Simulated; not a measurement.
Problem. All-electron atom: Cf2+ in [Rn] 5f10. Method: non-relativistic Kohn-Sham, PBEsol, spin-polarised, spherical densities, point nucleus; open shells are filled with parallel spins first (spin-orbit coupling, left out, can overturn this in heavy ions); relativity is left out, which matters for an element this heavy; computed with a radial shooting solver on a logarithmic mesh with Libxc functionals. Some entries of the table are withheld. Estimate them.

orbital,occ.,eigenvalue (eV),<r^2> (bohr^2),r(max) (bohr)
1s down,1,-114529.5,0.0003178,0.01025
1s up,1,-114529.5,0.0003178,0.01025
2s up,1,-20128.50,0.004857,0.05533
2s down,1,-20128.43,0.004856,0.05533
2p up,3,-19518.79,0.003559,0.04278
2p down,3,-19518.75,0.003559,0.04278
3s up,1,-5183.685,0.02898,0.1490
3s down,1,-5182.968,0.02898,0.1490
3p up,3,-4880.842,0.02635,0.1394
3p down,3,-4880.180,0.02635,0.1394
3d up,5,-4314.412,0.01981,0.1083
3d down,5,-4313.915,0.01981,0.1083
4s up,1,-1355.614,0.1274,0.3222
4s down,1,-1355.298,0.1274,0.3223
4p up,3,-1212.610,0.1270,0.3183
4p down,3,-1212.276,0.1269,0.3183
4d up,5,-944.9465,0.1240,0.3048
4d down,5,-944.5586,0.1239,0.3048
4f up,7,-571.3902,0.1122,0.2551
4f down,7,-570.8126,0.1121,0.2552
5s up,1,-304.1823,0.5214,0.6514
5s down,1,-301.8838,0.5202,0.6508
5p up,3,-246.5620,0.5630,0.6679
5p down,3,-244.1860,0.5617,0.6672
5d up,5,-144.5895,0.6838,0.7081
5d down,5,-142.0776,0.6828,0.7071
6s up,1,-51.3023,2.686,1.402
6s down,1,-49.8024,2.743,1.411
6p up,3,-35.5591,3.427,(1)
6p down,3,-34.3940,3.524,(2)
5f up,7,-25.9160,1.397,0.8354
5f down,3,-23.5408,1.453,0.8348

Solution. 
(1) 6p up r(max) (bohr): 1.538
(2) 6p down r(max) (bohr): 1.553

Cost: the calculation behind this took 0.29 s on one thread (processor not recorded).
